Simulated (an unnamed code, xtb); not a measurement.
One start relaxed at several levels (xtb for GFN2-xTB, else the unnamed code in def2-TZVP; correlated levels with the program's default frozen cores; the unnamed code runs restricted): [SeH3]+, start shape: T-shaped.

```xyz
4

Se     0.0193    -0.2696     0.2475
H      0.4723     0.6906     1.2582
H     -0.4336    -1.2298    -0.7632
H     -0.0580     0.8088    -0.7424
```
Charge +1, spin multiplicity 1.

Saddle points are followed down their imaginary modes. Bonds are judged by distance (1.2 times the sum of covalent radii, 1.32 for bridging hydrogen, 1.5 where pieces are held stiffly; atoms across a flat four-ring of two O, N, S or halogen bridges, and doubly bridged s-block atoms, are not joined).

```csv
level,first stationary point,lowering from it (kcal/mol),final structure,point group,Se–H bonds (Å),lowest mode (cm⁻¹),"rough cost (core-s, shared machine)"
GFN2-xTB,minimum,0.0,"same bonds, pyramidal, angles summing to 280°",C3v,1.457,897,-
HF,"first-order saddle, 1186i cm⁻¹",37.9,"same bonds, pyramidal, angles summing to 285°",C3v,1.463,1032,30
CAM-B3LYP,"first-order saddle, 1104i cm⁻¹",37.0,"same bonds, pyramidal, angles summing to 279°",C3v,1.476,964,50
MP2,"first-order saddle, 1100i cm⁻¹",36.7,"same bonds, pyramidal, angles summing to 279°",C3v,1.470,967,50
CCSD(T),"first-order saddle, 1132i cm⁻¹",38.0,"same bonds, pyramidal, angles summing to 279°",C3v,1.478,967,200
```

GFN2-xTB: The run left the plane of its flat start without a push: numerical noise or an electronic solution of lower symmetry broke it.
